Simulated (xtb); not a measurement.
xtb was given this input:
```
$ xtb mol.xyz --gfn 2 --chrg 1 --json

# file mol.xyz
4

O     -0.34180530     0.10102109    -1.68704513
C     -0.13121664     0.04098022    -0.58326032
S      0.27585043    -0.09473859     0.97470948
H     -0.89186473     0.46176743     1.40057134
```

What does this run give for the HOMO-LUMO gap, total energy, partial charges in atom order?


```
Item                                                        Value
-----------------------------  ----------------------------------
HOMO-LUMO gap                                             3.47 eV
total energy                                         -9.427140 Ha
partial charges in atom order  O1 0.08, C2 0.29, S3 0.34, H4 0.28
```
